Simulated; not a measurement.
Cost and result up the ladder for the cluster Si6C3 (9 atoms). Total charge 0; singlet. Geometry: B3LYP-D4/def2-SVP.

```xyz
9

Si    1.373    1.518    1.009
Si    1.308   -1.379   -1.580
Si    2.635   -0.429    0.382
Si   -0.730    1.188    1.917
Si   -2.533   -0.239    0.895
Si   -0.898   -0.363   -2.258
C    -1.549   -0.031   -0.609
C    -0.447    0.127    0.333
C     0.841   -0.393   -0.089
```

The program on 4 threads of Arm Neoverse V1 on a shared host. Times are rough, and most runs start from the orbitals of an earlier one. No level here is sound enough to serve as a yardstick. Binding counts from free atoms at the same level (Si triplet, C triplet; other spins of the atoms weren't run), without zero-point energy or a counterpoise term.

Correlated methods freeze 33 core orbitals. The rows differ in basis, and correlated rows in double-zeta sets carry the largest basis error. Another isomer (singlet) lies 0.63 eV lower at PBE0-D4/def2-TZVP; other spin states weren't run for this one.

Correlated methods converge slowly with the basis, most of all in double-zeta sets.

| level | functions | wall time | binding energy per atom (eV) | remarks |
| --- | --- | --- | --- | --- |
| revPBE-D4/def2-TZVP | 315 | 7.5 s | 4.30 | restricted SCF unstable in HF |
| PBE-D4/def2-TZVP (with forces) | 315 | 8.5 s | 4.42 | restricted SCF unstable in HF |
| r2SCAN-D4/def2-TZVP | 315 | 16 s | 4.18 | restricted SCF unstable in HF |
| PBE0-D4/def2-TZVP | 315 | 19 s | 4.21 | restricted SCF unstable in HF |
| CAM-B3LYP-D4/def2-TZVP | 315 | 22 s | 3.92 | restricted SCF unstable in HF |
| CCSD(T)/def2-SVP | 150 | 27 s | 3.72 | large T1 (0.036), restricted SCF unstable |
